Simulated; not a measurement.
Reactions of C$_{2}$H$_{8}$N$_{2}$Si, SMILES `C=N[SiH2]NC`.

Program: an electronic-structure code. Geometries: PBE0-D4/def2-TZVP. ΔE: electronic, gas phase. CCSD(T)/CBS is the MP2 limit (def2-TZVPP, def2-QZVPP) plus CCSD(T) − MP2 in def2-TZVPP, frozen cores. This one scheme is used for every species. Each species was taken in one conformer, which may not be the lowest.

(1) Order these by ΔE at CCSD(T)/CBS, lowest first. (Best estimate.)
A. `C=N[SiH2]NC` + `N[SiH3]` → `C=N[SiH2]N[SiH3]` + CH₃NH₂
B. `C=N[SiH2]NC` + silanol → `C=N[SiH2]O[SiH3]` + CH₃NH₂
C. `C=N[SiH2]NC` + NH₃ → `C=N[SiH2]N` + CH₃NH₂
D. `C=N[SiH2]NC` + CH₃NH₂ → `CN[SiH2]CN` + `C=N`

Largest T1 diagnostic: 0.013, for `C=N[SiH2]O[SiH3]`.

## Answers

(1) B (-62.9 kJ/mol), A (-10.3 kJ/mol), C (+4.1 kJ/mol), D (+58.0 kJ/mol).

Wall-clock times of runs on species here: CCSD(T)/def2-TZVPP single point (10 runs), 1.6 s to 20 min each. They ran on 2 to 4 threads of various AMD EPYC, Arm Neoverse and Intel Xeon processors (where recorded). Some shared hosts; development build.
